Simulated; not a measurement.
Kinetic energies: the exact non-interacting value of the Kohn-Sham orbitals and orbital-free approximations, in hartree. Species: Ce40+ [Ar]; K [Ar] 4s1. Calculated with a radial shooting solver on a logarithmic mesh with Libxc functionals: non-relativistic Kohn-Sham, PBE, spin-polarised, spherical densities, point nucleus. Every spin shell is full or empty, so the densities are truly spherical. Functionals are evaluated on that one density, not self-consistently.

\begin{tabular}{lrr}
functional & Ce40+ & K \\ \hline
exact & 7235.98 & 599.071 \\
Thomas-Fermi & 6749.7 & 557.22 \\
von Weizsacker & 3471.8 & 344.55 \\
TF + vW & 10222 & 901.77 \\
TF + vW/9 & 7135.5 & 595.50 \\
TF + vW/5 & 7444.1 & 626.13 \\
revAPBEK & 7210.6 & 602.49 \\
Perdew 92 & 7136.2 & 595.57 \\
Thakkar & 7154.2 & 598.20 \\
LKT & 8839.5 & 769.84 \\
PG1 & 8501.3 & 736.47 \\
DePristo-Kress & 7183.9 & 599.41 \\
\end{tabular}

Time and hardware: of two timed runs behind this, the shorter took 0.12 s of wall time and the longer 0.15 s, on one thread (processor not recorded).
